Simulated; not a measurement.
A set of 12 reactions (ligand exchange), with CCSD(T)/CBS values in kJ/mol:

```
                                                                 reaction      ΔE
                                `BB1BO1` + `NC(F)S` → `BNC(F)S` + `B1BO1`  -137.5
                               `[F][Cd][Br]` + HCl → `[Cl][Cd][Br]` + H–F   -89.5
               `O[SiH](O)O[SiH](O)Cl` + H–F → `O[SiH](O)O[SiH](O)F` + HCl   -48.2
                             `[SH][Sn][SH]` + NH₃ → `[NH2][Sn][SH]` + H₂S    61.1
                `C#[C][GeH3]` + `CO[SiH2]S` → `CO[SiH2][S][GeH3]` + `C#C`   -36.6
`C[SiH]([GeH3])C#N` + `N[SiH](F)F` → `F[SiH](F)[NH][GeH3]` + `C[SiH2]C#N`     6.5
            `[BH2][SbH][SiH3]` + `[SiH3]S` → `[SiH3][S][SbH][SiH3]` + BH₃   -30.4
                                 `OB1CO1` + `C[SeH]` → `C[Se]B1CO1` + H₂O    40.8
                                 `O[SiH](S)Cl` + H₂S → `O[SiH](S)S` + HCl    41.1
                            `OP[SiH2][SeH]` + H₂S → `OPS` + `[SiH3][SeH]`   -19.6
               `[CH3][AlH][SiH2]Br` + `BO` → `BO[SiH2]Br` + `[CH3][AlH2]`   -75.7
    `[OH][GeH2][GeH3]` + `S[SiH2]Cl` → `Cl[SiH2][S][GeH3]` + `[OH][GeH3]`   -20.1
```

Calculated with an electronic-structure code (gas phase, PBE0-D4/def2-TZVP geometries, no zero-point term in ΔE). CCSD(T)/CBS adds triple-zeta CCSD(T) − MP2 to the extrapolated MP2 energy (def2 sets, frozen cores). This one scheme is used for every species. DFT in def2-TZVPP. B3LYP here is the variant with VWN-RPA as its local correlation; programs differ in this. def2 core potentials past Kr. For Br, Cd, Ge, Sb, Se, Sn outer-core shells are correlated without core-valence functions, which leaves a few kJ/mol of doubt a bond. Scalar relativity is left out up to krypton. One conformer a species, not always the lowest. Close contacts that the SMILES don't draw, and that count in the energies: Br···Al 2.67 Å in `[CH3][AlH][SiH2]Br`.

**Question.** Give the mean, mean absolute and largest difference (level minus CCSD(T)/CBS, kJ/mol) for: r2SCAN-D4, PBE0-D4, ωB97X-V, ωB97M-V, B2PLYP, r2SCAN, PBE0, B3LYP, CCSD/def2-TZVPP, HF/def2-QZVPP, MP2/def2-QZVPP, HF/CBS(def2), MP2/CBS(def2), CCSD/CBS(def2). (An estimate is asked.)

**Answer.** The program gave:
| level | mean | mean absolute | largest |
| --- | --- | --- | --- |
| r2SCAN-D4 | 4.6 | 5.5 | 13.7 |
| PBE0-D4 | 5.6 | 6.6 | 21.7 |
| ωB97X-V | 1.7 | 3.4 | 10.9 |
| ωB97M-V | 1.3 | 2.7 | 12.2 |
| B2PLYP | 1.1 | 4.8 | 12.0 |
| r2SCAN | 4.9 | 6.1 | 14.3 |
| PBE0 | 6.5 | 6.9 | 19.8 |
| B3LYP | 3.9 | 7.3 | 18.5 |
| CCSD/def2-TZVPP | 0.8 | 4.6 | 9.0 |
| HF/def2-QZVPP | -4.0 | 13.6 | -45.4 |
| MP2/def2-QZVPP | -3.0 | 3.8 | -8.0 |
| HF/CBS(def2) | -4.0 | 13.6 | -45.8 |
| MP2/CBS(def2) | -3.3 | 4.9 | -7.3 |
| CCSD/CBS(def2) | -0.2 | 2.0 | -6.7 |

The largest T1 diagnostic in the set is 0.017, for `BB1BO1` (customary mark 0.02).

CCSD(T)/CBS is a level of theory with its own doubt, and the functionals carry their triple-zeta basis error, so these figures describe this set and don't rank the functionals.

Wall-clock times of runs on species here (2 to 13 atoms): PBE0-D4/def2-TZVPP single point (43 runs), 0.15 to 14 s each on 2 to 4 threads, plus one NVIDIA H100 GPU for 3 of the runs; wB97X-V/def2-TZVPP single point (43 runs), 0.4 to 16 s each on 2 to 4 threads, plus one NVIDIA H100 GPU for 3 of the runs; wB97M-V/def2-TZVPP single point (43 runs), 0.55 to 23 s each on 2 to 4 threads, plus one NVIDIA H100 GPU for 3 of the runs; CCSD(T)/def2-QZVPP single point (14 runs), 0.75 s to 6.2 min each on 2 to 4 threads, plus one NVIDIA H100 GPU for 3 of the runs; MP2/def2-QZVPP single point (29 runs), 3.1 to 38 s each on 2 to 4 threads, plus one NVIDIA H100 GPU for 3 of the runs; PBE0-D4/def2-TZVP vibrational analysis (35 runs), 0.8 s to 5.6 min each on 2 to 4 threads, plus one NVIDIA H100 GPU for one of the runs. They ran on various AMD EPYC, Arm Neoverse and Intel Xeon processors (where recorded). Some hosts and some GPUs were shared, and the program was a development build.
